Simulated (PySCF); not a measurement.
The vertical singlet excitations below were computed for one of the candidates. Theory: TDDFT CAM-B3LYP/def2-SVPD, vertical, gas phase, core orbitals frozen in the response (PySCF). Geometries: PBE0-D3(BJ)/def2-SVP, one conformer each.

| state | E (eV) | λ (nm) | f |
| --- | --- | --- | --- |
| S1 | 7.33 | 169.0 | 0.062 |
| S2 | 7.37 | 168.3 | 0.571 |
| S3 | 7.63 | 162.6 | 0.0009 |
| S4 | 7.67 | 161.7 | 0.014 |
| S5 | 7.87 | 157.5 | 0.0040 |
| S6 | 8.01 | 154.7 | 0.058 |
| S7 | 8.06 | 153.8 | 0.0005 |
| S8 | 8.13 | 152.5 | 0.0038 |
| S9 | 8.21 | 151.0 | 0.0023 |
| S10 | 8.37 | 148.1 | 0.060 |

Triplets computed (Tamm–Dancoff): 4.37, 7.19, 7.47, 7.55 eV.

Problem. Which structure fits?
A. `C=C[C@@H]1C[C@@H]2C[C@]2(CF)C1`
B. `C1CCCc2ccccc21`
C. `c1c(F)c(F)c(cc1)F`

Solution. A. Its S1, at 7.33 eV, is the highest among the candidates; the nearest of the others has S1 at 5.45 eV. S1 is HOMO→LUMO+3 (58%), HOMO→LUMO (17%), HOMO→LUMO+1 (12%). Löwdin shares by element: HOMO carbon 81% or more (atoms not listed hold the other 19%); LUMO carbon 41% or more, hydrogen 6% or more (atoms not listed hold the other 53%). At the same level the other candidates give, for their lowest levels:
- `c1ccc2c(c1)CCCC2`: 5.27 eV (f 0.009); 5.92 eV (f 0.004); 6.65 eV (f 0.248); 6.74 eV (f 0.683); 6.85 eV (f 0.165); T1 3.98 eV; HOMO -7.92, LUMO 0.85 eV
- `Fc1cccc(F)c1F`: 5.45 eV (f 0.000); 6.19 eV (f 0.000); 6.66 eV (f 0.006); 6.84 eV (f 0.000); 7.09 eV (f 0.574); T1 4.07 eV; HOMO -8.93, LUMO 0.33 eV

Cost: 3 timed runs behind this (TDDFT CAM-B3LYP/def2-SVPD; inputs of 12 to 23 atoms) took 96 s to 13 min of wall time each, on one thread (processor not recorded).
